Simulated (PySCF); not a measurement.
An unknown is described by computed data only.

Formula: C3H12AsGa.

| Property | Result |
| --- | --- |
| Couplings | largest of the computed one-bond spin–spin couplings (means over like bonds): 13C–1H +118.5 (×9) Hz [PBE/pcJ-1 (pcSseg-1 on As, pcSseg-1 on Ga), spin–dipole term left out] |
| 1H NMR | chemical shifts (computed TMS as zero) by class: 3.02 (3 H), -0.18 (9 H) ppm [GIAO B3LYP/pcSseg-1 (pcSseg-2 on Ga)] |
| Triplet | lowest triplet excitation (Tamm–Dancoff): 6.27 eV [TDA wB97X-D/def2-SVPD] |
| 13C NMR | chemical shifts (computed TMS as zero) by class: -5.1 (3 C) ppm [GIAO B3LYP/pcSseg-1 (pcSseg-2 on Ga)] |
| Dipole | 2.71 D [wB97X-D/def2-SVPD] |
| Polarisability | 103.6 au [wB97X-D/def2-SVPD] |
| NMR, other nuclei | isotropic shieldings of nuclei other than C and H, by class: 1237 (1 Ga), 1760 (1 As) ppm [GIAO B3LYP/pcSseg-1 (pcSseg-2 on Ga)] |
| XPS | C1s 289.1 (×3) eV [ΔSCF SCAN, pcX-2 on the ionised atom, pcseg-1 elsewhere, spin-free X2C] |
| Rotational structure | rotational constants A, B, C: 2.509, 1.024, 1.023 GHz [PBE0-D3(BJ)/def2-SVP] |

Gas-phase values; electronic properties from PySCF, density fitting. Levels stand in brackets. Isolated species at its PBE0-D3(BJ)/def2-SVP geometry, gas phase. The calculation (core ionisation apart) is non-relativistic and has no spin–orbit coupling, an omission that weighs most on arsenic and gallium. NMR values are class means; diastereotopic atoms form classes of their own.

Question: Give a SMILES that accounts for the data.

Answer: 3 carbons fall into 1 class: carbon bonded to Ga and 3 H (-5.1 ppm, 3 C). Hydrogen classes from least to most shielded: 3 H on an arsenic bonded to Ga and 3 H (3.02 ppm), 9 H on 3 like atoms (carbon bonded to Ga and 3 H) (-0.18 ppm). The other shieldings belong to: 1237 ppm, gallium bonded to As and 3 C; 1760 ppm, arsenic bonded to Ga and 3 H. The couplings run between: +118.5 Hz, carbon bonded to Ga and 3 H and its hydrogen (with 8 like pairs). The core levels belong to: C1s 289.1 eV, carbon bonded to Ga and 3 H. One atom of each topological class was ionised and stands for its class. No core level of As or Ga was computed. By its constants the optimised geometry is a nearly prolate symmetric top. Structure: `[CH3][Ga]([CH3])([CH3])<-[AsH3]` (Ga(AsH3)Me3). Computed isomers that give other values at the same levels: `CCC[AsH2+][GaH3-]` (core binding energies: C1s 291.0, C1s 291.1, C1s 291.2 eV); `C[CH](C)[GaH2-][AsH3+]` (core binding energies: C1s 289.4, C1s 290.2 (×2) eV); `CC(C)[AsH2+][GaH3-]` (core binding energies: C1s 291.1 (×2), C1s 291.2 eV). The assignments are read from this structure; whether some other isomer fits the data as well wasn't checked. NMR values of atoms bound to As and Ga lack the spin–orbit term that these neighbours bring.

Run times: 8 timed runs behind this (inputs of 17 atoms) needed 6.1 to 82 s of wall time each (median 32 s), on one thread of AMD EPYC 9B45 (where recorded). For example: B3LYP/pcSseg-1 Ga:pcSseg-2 NMR shielding, 21 s; TDDFT wB97X-D/def2-SVPD, 43 s; PBE0-D3(BJ)/def2-SVP geometry optimisation, 82 s. Each time covers all that its run computed. Some hosts were shared with other jobs, which can slow a run.
